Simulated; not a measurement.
This geometry of C2H9NOSi2 (15 atoms, charge 0, multiplicity 1) is a first-order saddle point.

Level of theory: RKS PBE-D4/STO-3G.

```xyz
15
Properties=species:S:1:pos:R:3
C -2.196 0.917 1.257
C -0.894 0.559 1.111
O 0.190 1.375 1.539
Si -0.321 -1.053 0.291
N 0.405 -0.824 -1.271
Si 2.059 -0.367 -1.610
H -3.012 0.266 0.916
H -2.495 1.867 1.731
H -0.290 2.204 1.941
H -1.509 -1.887 0.159
H 0.670 -1.670 1.166
H -0.257 -0.733 -2.068
H 2.932 -1.531 -1.762
H 2.098 0.391 -2.854
H 2.598 0.436 -0.517
```

Which two structures does it join? (They come from a converged band through this point; their orientation in space is the band's.)

No bond is made or broken. The dihedral Si4–N5–Si6–H15 goes from -76 to 44°. The two ends are copies of one structure, up to a mirror image or an exchange of like atoms.

Image 0:

```xyz
15
Properties=species:S:1:pos:R:3
C -2.096 0.885 1.344
C -0.830 0.469 1.084
O 0.327 1.217 1.439
Si -0.400 -1.141 0.178
N 0.369 -0.906 -1.379
Si 1.991 -0.241 -1.548
H -2.968 0.283 1.052
H -2.309 1.833 1.865
H -0.073 2.059 1.900
H -1.655 -1.857 -0.011
H 0.529 -1.895 1.011
H -0.293 -0.555 -2.112
H 2.834 -0.887 -0.553
H 2.479 -0.521 -2.892
H 2.072 1.208 -1.348
```

Image 10:

```xyz
15
Properties=species:S:1:pos:R:3
C -2.153 0.924 1.230
C -0.863 0.554 1.018
O 0.246 1.409 1.271
Si -0.335 -1.129 0.319
N 0.427 -1.044 -1.256
Si 2.013 -0.323 -1.510
H -2.987 0.240 1.019
H -2.422 1.916 1.629
H -0.205 2.276 1.624
H -1.545 -1.934 0.224
H 0.631 -1.717 1.238
H -0.249 -0.828 -2.027
H 2.520 -0.742 -2.811
H 2.017 1.142 -1.494
H 2.884 -0.794 -0.445
```

How far does it lie above each of them?

0.047 eV above the first and 0.047 eV above the second. This is the barrier of this one path; another mechanism may lie lower. Limits of this set-up: minimal basis.

Run time: 13 min on 1 thread of Arm Neoverse N1 (shared host), peak memory 0.12 GiB.
